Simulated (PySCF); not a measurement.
**Radial density of At⁺ (astatine, charge +1)**

LC-wPBE, [Xe] 4f14 5d10 6s2 6p3 7s1, high-spin 5S determinant (an excited configuration). Calculation: PySCF 2.14, in aug-cc-pVTZ-PP with ECP60MDF (6s5p4d2f, 55 functions); a scalar-relativistic core potential. This is the valence pseudo-density: the core potential removes the inner electrons and smooths the orbitals near the nucleus.

| r (bohr) | 4πr²ρ (e/bohr) | 4πr²(ρα − ρβ) |
| --- | --- | --- |
| 0.00549 | 1.376e-05 | 0.0000 |
| 0.00924 | 3.515e-05 | 0.0000 |
| 0.0155 | 7.702e-05 | 0.0000 |
| 0.0261 | 0.0001305 | 0.0000 |
| 0.0439 | 0.0001905 | 0.0000 |
| 0.0739 | 0.0003510 | 0.0000 |
| 0.124 | 0.002216 | 0.0001 |
| 0.209 | 0.02835 | 0.0008 |
| 0.352 | 0.7486 | 0.0220 |
| 0.592 | 13.22 | 0.3307 |
| 0.995 | 21.22 | -0.0428 |
| 1.67 | 6.303 | 1.4082 |
| 2.82 | 1.576 | 1.1743 |
| 4.74 | 0.3452 | 0.3407 |
| 7.97 | 0.03100 | 0.0310 |
| 13.4 | 1.212e-05 | 0.0000 |

Energies and moments cover only the electrons outside the core potential. Spin-orbit coupling, which splits the p, d and f shells strongly at this Z, is absent. Spin-orbit coupling is strong in this species (close to jj coupling), so the high-spin LS determinant is a model state, not a physical level. The outer electron is Rydberg-like, and this basis confines it to a smaller radius and binds it less than a complete one would.

(1) Where is the radial spin density 4πr²(ρα − ρβ) most negative, and why is it negative at all?

Answers

(1) Around r = 0.995 bohr, down to -0.0428 e/bohr: exchange with the open shell polarises the paired shells in an unrestricted calculation.
